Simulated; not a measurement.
`O/C=N/[SiH3]` + `NBO` → `OBN[SiH3]` + `N=CO`  (ligand exchange at the Si–N bond)

Program: an electronic-structure code. Geometries: PBE0-D4/def2-TZVP. ΔE: electronic, gas phase. CCSD(T)/CBS is the MP2 limit (def2-TZVPP, def2-QZVPP) plus CCSD(T) − MP2 in def2-TZVPP, frozen cores. This one scheme is used for every species. DFT in def2-TZVPP. HSE06 is defined as in plane-wave codes. One conformer a species, not always the lowest.

```json
{"level": "LDA (SPW92)", "ΔE (kJ/mol)": "8.1"}
{"level": "BHLYP-D4", "ΔE (kJ/mol)": "3.5"}
{"level": "HSE06", "ΔE (kJ/mol)": "6.3"}
{"level": "HF/def2-TZVPP", "ΔE (kJ/mol)": "3.0"}
```

Question: What does CCSD(T)/CBS give? (Estimate.)

Answer: The calculation gave: +0.6 kJ/mol. The listed levels differ from it by 7.5, 2.9, 5.7, 2.4 kJ/mol.

Question: What do rigid-rotor, harmonic-oscillator terms from PBE0-D4/def2-TZVP frequencies (298.15 K, 1 bar) make of the CCSD(T)/CBS value? (Best estimate.)

Answer: The calculation gave: ΔZPE = +0.9 kJ/mol, ΔH = +1.0 kJ/mol, ΔS = 0 J/(mol·K), ΔG = +0.9 kJ/mol.

Largest T1 diagnostic among the species: 0.014.

From BLYP to BHLYP (50 % exact exchange), in def2-TZVPP and without D4, ΔE moves by −3.6 kJ/mol. Leaving LDA and LC-ωPBE aside and taking each functional with its dispersion term where it has one, the values, not all of them listed here, spread over 4.1 kJ/mol, from ωB97X-V to PBE-D4.

CCSD(T)/CBS has its own doubt, a few kJ/mol and more with outer-core shells, so smaller differences from it don't rank the levels.

Wall-clock times of runs on species here (6 to 10 atoms): PBE-D4/def2-TZVPP single point (4 runs), 0.9 to 2.9 s each on 2 threads; CCSD(T)/def2-QZVPP single point (2 runs), 6.5 s to 9.2 min each on 2 threads, plus one NVIDIA H100 GPU for one of the runs. They ran on various Arm Neoverse and Intel Xeon processors (where recorded). Some hosts and some GPUs were shared with other jobs. The program was a development build.
